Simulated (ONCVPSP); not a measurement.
## PBE ONCV dataset for berkelium, non-relativistic all-electron reference.

```json
{"Element": "berkelium (Bk)", "Generator": "ONCVPSP 4.0.1", "Type": "optimised norm-conserving Vanderbilt (ONCV)", "Functional": "PBE", "Relativity": "non-relativistic", "Frozen core": "[Xe] 4f14 5d10", "Valence charge": "19", "Reference configuration": "5f9 6s2 6p6 7s1 7p1", "Partial waves": "6s+7s: rc 2.40 bohr, ncon 3, nbas 6, qcut 3.8 1/bohr, 2 projectors; 6p+7p: rc 3.30 bohr, ncon 4, nbas 9, qcut 4.6 1/bohr, 3 projectors, debl 0.8 Ha; d scattering state at 0.03 Ha: rc 3.10 bohr, ncon 5, nbas 9, qcut 3.5 1/bohr, 2 projectors, debl 1.2 Ha; 5f: rc 1.10 bohr, ncon 4, nbas 7, qcut 9.3 1/bohr, 3 projectors, debl 2.6 Ha", "Local potential": "polynomial inside 0.80 bohr (lpopt 5, dvloc0 1 Ha)", "Core correction": "polynomial model core, fcfact 0.75"}
```

In the d channel the program set the typed energies aside and used -0.121, 1.079 Ha.

Results:

```json
{"Cutoffs needed": "160 Ha and 186 Ha (the cutoffs (Ha) at which the residual kinetic energy of the hardest occupied pseudo-wave falls to 1 and 0.1 mHa per electron)", "Ghost test": "ghosts flagged at negative energy: s at -666.1 eV, s at -40.6 eV, p at -335.4 eV, d at -96.5 eV; GHOST(+) flagged for f at 211.1 eV; a true bound ghost makes a file unfit for plane-wave use", "Configuration tests": "3 of 4 tests not solved or not reliable", "rms error of d²Exc/dni dnj": "3.91 mHa without and 1.42 mHa with the model core"}
```

Generation and tests took about 7.9 s on one core of a shared server CPU.
